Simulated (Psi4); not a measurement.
F2Zn, quintet, geometry from GFN2-xTB of the parent state (such geometries of metal compounds can be far from the true shape) (a higher spin typed on purpose: for a closed-shell molecule this is an excited state).

The Psi4 input:
```
memory 2 GB

molecule mol {
0 5
Zn    0.111785    0.219616    0.226068
F    -0.393948    0.700930   -1.310611
F     0.021333   -1.432982    0.557052
}

set {
  basis sto-3g
  reference rohf
}

energy('scf')
print_variables()
```

**Question.** What is the computed dipole moment (Psi4 with HF/STO-3G)?

**Answer.** 1.52 D

**Question.** Predict the total energy from HF/STO-3G.

**Answer.** -1953.4946 Eh

**Question.** Estimate the number of basis functions that HF/STO-3G returns for this input.

**Answer.** 28

**Question.** What nuclear repulsion energy does HF/STO-3G give?

**Answer.** 184.2579 Eh

These values belong to the state on which the SCF converged, which isn't shown to be the lowest.
